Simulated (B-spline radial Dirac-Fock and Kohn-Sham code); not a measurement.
No⁷⁺: input and output of one calculation

ΔSCF core binding energies without Breit or QED terms, calculated with a radial B-spline solver. Keys: rel is the Hamiltonian (dirac, or spin-free x2c and nr, where L3 and M5 stand for the whole 2p and 3d shells), method is hf or an exchange,correlation pair (spin-unpolarised, also for the hole states), nuc the nuclear model, radius_factor scales its radius, rmax is the box in bohr, h the logarithmic mesh step, order the B-spline order, points the quadrature points per cell, c_factor scales the speed of light, and damp, ndamp, maxit and tol steer the iteration. The run stops when the commutator error falls below 10·tol·max(1, Z/10), or the numerical noise floor, and the energy has settled to about 1e-8 Ha; the virial ratio is −V/T.

Input (task.json):

```json
{"items": [{"Z": 102, "q": 7, "cfg": [[1, 0, 2], [2, 0, 2], [2, 1, 6], [3, 0, 2], [3, 1, 6], [3, 2, 10], [4, 0, 2], [4, 1, 6], [4, 2, 10], [4, 3, 14], [5, 0, 2], [5, 1, 6], [5, 2, 10], [5, 3, 9], [6, 0, 2], [6, 1, 6]], "A": 259, "rrms": 5.8989, "do": "settings", "holes": ["K", "L3", "M5"],
  "settings": [{"rel": "dirac", "method": "hf", "nuc": "fermi", "radius_factor": 1.0, "rmax": 45.0, "h": 0.22, "order": 8, "points": 10, "c_factor": 1.0, "maxit": 60, "damp": 0.5, "ndamp": 3, "tol": 1e-08}]}]}
```

Command: `python xray2_run.py task.json out`

Ground-state iterations:

```
iter   energy (Ha)        error
   1   -36693.57599988  4.24e+00
   2   -36719.83157549  7.03e-01
   3   -36728.28383487  2.11e-01
   4   -36728.90743863  7.60e-02
   5   -36728.96991614  2.25e-02
   6   -36728.97752310  6.74e-03
   7   -36728.97857400  4.62e-04
   8   -36728.97857947  1.58e-04
   9   -36728.97857994  4.96e-06
  10   -36728.97857994  6.05e-07
```

The ground state converged in 10 iterations, with total energy -36728.97858 Ha, virial ratio 1.76617 and highest orbital energy -121.20 eV. ΔSCF binding energies: K (1s) 150390.5 eV, L3 (2p3/2) 22060.4 eV, M5 (3d5/2) 4882.5 eV.
